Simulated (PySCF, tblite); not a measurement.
Isomers of [C4H10OSi]+ (charge +1 and doublet state), one GFN2-xTB conformer each. Single-point energies are computed at B3LYP/pcH-1 (PySCF, gas phase, no added dispersion term), electronic only. GFN2-xTB treats the open shell by occupation alone, and not every SCF solution was tested for stability.

Problem. Rank them by B3LYP/pcH-1 energy, lowest first (kcal/mol).
A. `[CH2+:1][C:2]([CH2:3][CH3:4])[O:5][SiH3:6]` (charge +1 and doublet state) with H–C1–C2–C3 177° and -1°, C1–C2–C3–C4 90°, C1–C2–O5–Si6 -177°
B. `[CH3:1][CH+:2][CH:3][CH2:4][O:5][SiH3:6]` (charge +1 and doublet state) with C1–C2–C3–C4 180°, C2–C3–C4–O5 -2°, C3–C4–O5–Si6 -177°

Solution. A (0.0), B (15.1).

GFN2-xTB itself gives, in the same order: 0.0, 5.2. Both levels put the same isomer lowest.

Problem. What happens when harmonic zero-point energies from GFN2-xTB frequencies are added?

Solution. 
```
              SMILES  ZPE (kcal/mol)  electronic (kcal/mol)  with ZPE (kcal/mol)
[CH2+][C](CC)O[SiH3]            76.5                    0.0                  0.0
  C[CH+][CH]CO[SiH3]            75.3                   15.1                 13.9
```

The zero-point energies span 1.2 kcal/mol. The order is unchanged.

Problem. As an exercise, what shares would exp(−E/RT) give at 2000 K from these electronic energies alone (no entropy, no degeneracies)?

Solution. RT = 3.974 kcal/mol: [CH2+][C](CC)O[SiH3] 97.8 %, C[CH+][CH]CO[SiH3] 2.2 %.

Wall-clock times with 16 atoms in the input: PySCF (2 runs), 64 s to 2.5 min each. They ran on one thread of Arm Neoverse V2 or Intel Xeon at 2.5 GHz. The hosts were shared, so the times are rough.
